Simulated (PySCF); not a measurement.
Unknowns

Method: GIAO PBE0/pcSseg-1 shieldings, GFN2-xTB geometry, in PySCF 2.14 (no solvent, non-relativistic, single conformer, averaged over atoms made equivalent by symmetry, fast rotation or ring inversion).

Chemical shifts δ = σref − σ; ¹H (σref 31.72) and ¹³C (σref 186.93) against TMS, all at this level. Splittings of carbon signals by F and P are missing where no couplings were computed. Where no couplings were computed, multiplicities follow the n + 1 count of equivalent neighbours, and m marks all less simple cases (inequivalent or close neighbours, rings, F or P nearby). Shifts are as computed. Against solution values, carbons near 30 ppm lie about +3 ppm off and those near 130 ppm about +5 ppm. Of 1211 compounds with measured shifts, 218 miss one by over three times the rms of a fit or turn the order of signals round; such compounds aren't used in these exercises.

**Question.** C8H10FP. ¹H NMR (600 MHz, computed): δ 7.55 (m, 1H), 7.41 (m, 1H), 7.41 (m, 1H), 7.27 (m, 1H), 1.31 (m, 6H). ¹³C{¹H} NMR (computed): δ 173.4, 139.7, 134.5, 133.6, 129.4, 119.9, 16.5. What is it?

**Answer.** `InChI=1S/C8H10FP/c1-10(2)8-6-4-3-5-7(8)9/h3-6H,1-2H3`. 7 carbon signals for 8 carbons: some carbons are equivalent by symmetry or fast rotation. Carbon types of the structure: 2 × C, 4 × CH, 2 × CH3, which accounts for all hydrogens. δC 173.4: aromatic carbon bearing fluorine; the electronegative substituent deshields the carbon that carries it. δC 139.7: substituted aromatic carbon. δC 134.5, 133.6, 129.4, 119.9: aromatic CH. δH 7.55, 7.41, 7.41, 7.27: hydrogen on an aromatic CH; aromatic region.

This is the structure that produced the data.

**Question.** C8H10FP. ¹H NMR (400 MHz, computed): δ 6.75 (m, 2H), 6.65 (m, 1H), 6.43 (m, 2H), 6.17 (m, 1H), 5.17 (m, 1H), 2.24 (d, 3H). ¹³C{¹H} NMR (computed): δ 148.0, 140.2, 136.7, 134.6, 91.2, 21.1. What is it?

**Answer.** SMILES C1=CC(F)C=CP1/C=C\C. 6 carbon signals for 8 carbons: some carbons are equivalent by symmetry or fast rotation. Carbon types of the structure: 7 × CH, 1 × CH3, which accounts for all hydrogens. δC 148.0, 140.2, 136.7, 134.6: alkene CH; the olefinic region. δC 91.2: allylic sp3 CH bonded to F; deshielded by the electronegative neighbour. δC 21.1: allylic methyl carbon; a saturated carbon with 1 carbon neighbour and no heteroatom attached. δH 5.17: hydrogen on an allylic sp3 CH bonded to F; its carbon carries F, an electronegative neighbour.

The shifts were computed for this structure.

Cost: of two timed runs behind this (PBE0/pcSseg-1 NMR shielding; inputs of 20 atoms), the shorter needed 38 s of wall time and the longer 2.8 min, on one thread of Arm Neoverse V2 (where recorded). Some hosts were shared with other jobs.
